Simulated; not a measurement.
# Redistribution: SiH(CH3)(NH2)2 + C2H11NSi2 → Si(CH3)(NH2)3 + C2H10Si2

Gas-phase species: SiH(CH3)(NH2)2, singlet; C2H11NSi2 `CC[SiH](N)[SiH3]`, singlet; Si(CH3)(NH2)3, singlet; C2H10Si2 `CC[SiH2][SiH3]`, singlet. The partners trade H for NH2; both sit on Si, so the bond types are kept.

Shapes, held fixed at every level: PBE0-D4/def2-TZVP. Flexible molecules stand in one conformer, not always the lowest. Programs: an electronic-structure code. The zero-point and thermal change to 298 K, harmonic and unscaled (PBE0-D4/def2-TZVP), is +0.3 kJ/mol.

| level | kind | ΔH(298 K) (kJ/mol) | less CCSD(T)/CBS estimate |
| --- | --- | --- | --- |
| HF/def2-SVP | Hartree–Fock | -25.7 | +1.3 |
| SPW92/def2-TZVPP | LDA | -28.7 | -1.7 |
| B3LYP-D4/def2-TZVPP | global hybrid | -25.8 | +1.2 |
| wB97M-V/def2-TZVPP | range-separated hybrid | -27.3 | -0.3 |
| CCSD/def2-SVP | coupled cluster or CI | -27.4 | -0.4 |
| CCSD(T)/def2-TZVPP | coupled cluster or CI | -28.1 | -1.1 |
| CCSD/def2-TZVPP | coupled cluster or CI | -27.7 | -0.7 |
| CCSD(T)/CBS estimate | coupled cluster or CI | -27.0 | 0.0 |

The highest level, CCSD(T)/CBS estimate, gives ΔH(298 K) = -27.0 kJ/mol; the levels span -28.7 to -25.7. The column of differences is taken from that level and isn't an error. No measured value is set beside it here. The CBS estimate extrapolates MP2 from def2-TZVPP and def2-QZVPP and adds CCSD(T) − MP2 in the triple-zeta set, cores frozen.

Time and hardware: 28 timed runs behind this (inputs of 12 to 16 atoms) took 0.65 s to 3.1 min of wall time each (median 9.8 s), on 2 to 4 threads of various AMD EPYC, Arm Neoverse and Intel Xeon processors (where recorded), plus one NVIDIA H100 GPU for 7 of the runs. Some hosts and some GPUs were shared with other jobs. The program was a development build.
